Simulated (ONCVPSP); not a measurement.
# Building the ONCV potential for U (Z = 92) (PBE, scalar-relativistic).

U (Z = 92), optimised norm-conserving Vanderbilt (ONCV), made with ONCVPSP 4.0.1 (PBE, scalar-relativistic). Core [Xe] 4f14 5d10, reference 5f3 6s2 6p6 6d1 7s1 (charge +1). Waves: 6s+7s: rc 1.85 bohr, ncon 4, nbas 7, qcut 5.7 1/bohr, 2 projectors; 6p: rc 2.70 bohr, ncon 3, nbas 6, qcut 4 1/bohr, 1 projector; 6d: rc 3.70 bohr, ncon 5, nbas 10, qcut 4.1 1/bohr, 3 projectors, debl 1.9 Ha; 5f: rc 1.75 bohr, ncon 4, nbas 9, qcut 9.6 1/bohr, local. Local part: the f channel. Core correction: Teter function, fcfact 4.75, rcfact 1.15.

All-electron outer shells of the reference configuration (PBE, scalar-relativistic, ld1.x):

```
shell  level (eV)  outermost node (bohr)  outermost maximum (bohr)
   5d     -105.03                   0.43                      0.80
   6s      -53.94                   0.78                      1.35
   6p      -29.31                   0.89                      1.61
   5f       -9.38                   0.44                      1.05
   7s       -9.29                   1.74                      3.33
   6d       -7.87                   1.07                      2.35
```

Does the generator finish with these settings?

No. ONCVPSP 4.0.1 stopped with "ERROR pspot: first pseudo wave function has node, program will stop": the optimised pseudo-wave of the first projector has a node, so the radial equation cannot be inverted for a potential. It happened in the s channel.

The ONCVPSP run behind this lasted 0.18 s of wall time on one thread (processor not recorded).
